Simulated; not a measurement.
Reactions of C6H15N, SMILES `CCCCCCN`.

Computed with an electronic-structure code on PBE0-D4/def2-TZVP structures; ΔE is electronic, products minus reactants. CCSD(T)/CBS adds triple-zeta CCSD(T) − MP2 to the extrapolated MP2 energy (def2 sets, frozen cores). This one scheme is used for every species, atoms too. For atomizations the MP2-based limit and the directly extrapolated one differ by several kJ/mol either way, and by 10 to 25 for some Ge, Se and Sn compounds, so smaller differences from it don't rank the levels. DFT in def2-TZVPP. No spin–orbit coupling; open shells (•) take unrestricted orbitals. Spin–orbit coupling would lower the free atoms: a little for C. Bonds to As are less sure, by a few kJ/mol each and by 10 to 20 or more in all where they break to atoms, as the def2 sets lack core-valence functions. Scalar relativity is left out up to krypton. Each species was taken in one conformer, which may not be the lowest.

```tsv
reaction	r2SCAN-D4 (kcal/mol)	ωB97M-V (kcal/mol)	HF/CBS(def2) (kcal/mol)	PBE-D4 (kcal/mol)	CCSD(T)/CBS(def2) (kcal/mol)
`CCCCCCN` → 6 C• + 15 H• + N•	2056.0	2061.6	1536.7	2093.1	2055.2
`CCCCCCN` → `CC(C)NC(C)C`	-0.5	-0.2	2.0	0.2	-0.1
`CCCCCCN` + `C=O` → `CCCC=O` + `CCCN`	-11.6	-10.1	-11.9	-10.8	-9.1
`CCCCCCN` + `[AsH3]` → `CCC[AsH2]` + `CCCN`	-2.9	-2.3	-3.2	-3.0	-3.0
`CCCCCCN` + `CC(C)(C)O` → `CCCCOC(C)(C)C` + `CCN`	7.0	7.4	6.9	7.4	8.4
`CCCCCCN` + `CC(C)C` → `CCC(C)(C)C` + `CCCCN`	-0.9	-1.4	2.2	-0.4	-1.5
`CCCCCCN` → `CCCNCCC`	3.7	4.0	3.2	3.7	4.6
`CCCCCCN` + `[NH2][AlH2]` → `NC[NH][AlH2]` + `CCCCC`	4.6	5.2	3.8	4.0	5.6
`CCCCCCN` + H₂S → `NCCS` + `CCCC`	-0.3	0.4	-0.4	-0.7	0.7
```

Largest T1 diagnostic: 0.015, for `C=O`.

Wall-clock times of runs on species here (3 to 27 atoms): PBE0-D4/def2-TZVPP single point (20 runs), 0.25 to 6 s each on 2 to 4 threads, plus one NVIDIA H100 GPU for 6 of the runs; PBE0-D4/def2-TZVP vibrational analysis (12 runs), 2.9 s to 3.2 min each on 2 to 4 threads. They ran on various AMD EPYC, Arm Neoverse and Intel Xeon processors (where recorded). Some hosts and some GPUs were shared with other jobs. The program was a development build.
